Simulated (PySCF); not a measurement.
Identify the compound

The spectra below were simulated for a compound C₈H₇Cl.

1H NMR (400 MHz, computed): δ 6.52 (t, 1H), 6.48 (s, 1H), 3.16 (m, 2H), 2.24 (s, 3H).

13C{1H} NMR (computed): δ 149.6 (C), 142.6 (CH), 139.7 (CH), 135.1 (C), 98.4 (C), 82.0 (C), 50.3 (CH2), 5.8 (CH3).

No solvent, one computed conformer, fast rotation and ring inversion assumed for equivalent nuclei, non-relativistic Hamiltonian. GFN2-xTB structure; PBE0/pcSseg-1 with gauge-including orbitals; PySCF 2.14.

Referencing at the same level of theory: 1H (σref 31.72), 13C (σref 186.93) vs TMS.

Which of these isomers gave the spectra?
A. C=CC1=C(Cl)[C@@H]2C=C[C@H]12
B. Clc1cccc2c1CC2
C. CC#CC1=CCC(Cl)=C1
D. C=Cc1cccc(Cl)c1

Results:

C. 

1. Rings plus π bonds: 5 (1 ring in the answer).
2. 8 carbon signals for 8 carbons: no two carbons are equivalent.
3. Carbon types of the structure: 4 × C, 2 × CH, 1 × CH2, 1 × CH3, which accounts for all hydrogens.
4. δC 149.6, 135.1: fully substituted alkene carbon; an sp2 carbon of a C=C bond.
5. δC 142.6, 139.7: alkene CH; the olefinic region.
6. δC 98.4, 82.0: alkyne carbon; sp carbons lie upfield of alkene carbons because the cylindrical π system leaves one tensor component strongly shielded.
7. δC 50.3: allylic sp3 CH2; aliphatic region, no heteroatom directly attached.
8. δH 3.16: hydrogen on an allylic sp3 CH2; allylic position.

The others: C=Cc1cccc(Cl)c1 would give 7 signals for carbon-bound and other non-exchanging H, not 4; Clc1cccc2c1CC2 would give 5 signals for carbon-bound and other non-exchanging H, not 4; C=CC1=C(Cl)[C@@H]2C=C[C@H]12 would give 7 signals for carbon-bound and other non-exchanging H, not 4.

Carbons that carry Cl, above all several Cl atoms, come out too deshielded, partly because spin–orbit coupling is missing. Shifts are as computed. Against solution values, carbons near 30 ppm lie about +3 ppm off and those near 130 ppm about +5 ppm; carbons on Cl a further +6 ppm (rms about the fit 2.1 ppm; single classes can miss by 10 ppm). Of 1328 compounds with measured shifts, 309 miss one by over three times the rms of a fit or turn the order of signals round; such compounds aren't used in these exercises. Signals without a measured value on file couldn't be tested in this way; 1H shifts scatter by 0.2 ppm about their fit, and single ones miss by 0.5 ppm. No couplings were computed; multiplicities are counted from neighbouring protons, with m where these are inequivalent, close in shift, in a saturated or five-membered ring or joined by F or P, and br s for small geminal =CH2 splittings.

Timing: 4 timed runs behind this (PBE0/pcSseg-1 NMR shielding; inputs of 16 atoms) took 28 to 38 s of wall time each, on one thread of Arm Neoverse V2 or Intel Xeon Platinum 8488C (where recorded). Some hosts were shared, so the times are rough.
